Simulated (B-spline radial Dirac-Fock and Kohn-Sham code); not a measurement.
X-ray emission lines of Md⁷⁵⁺

System: mendelevium as Md⁷⁵⁺, configuration [Ar] 3d8.

Model: multi-electron Dirac-Fock with separately optimised hole states, Breit and Lamb-shift corrections added in first order. Program: a radial atomic solver. A line energy is the difference of two single-hole energies; the list is a selection of electric-dipole transitions between resolved j subshells. No correlation.

| line | energy (keV) | wavelength (Å) |
| --- | --- | --- |
| K-M3 | 140.628 | 0.088165 |
| K-M2 | 139.073 | 0.089150 |
| K-L3 | 124.347 | 0.099708 |
| K-L2 | 118.213 | 0.10488 |
| L1-M3 | 23.333 | 0.53136 |
| L1-M2 | 21.779 | 0.56930 |
| L2-M1 | 20.463 | 0.60589 |
| L3-M1 | 14.329 | 0.86526 |

Values without a named source are computed, but for edge energies of neutral atoms, which are taken from tables.
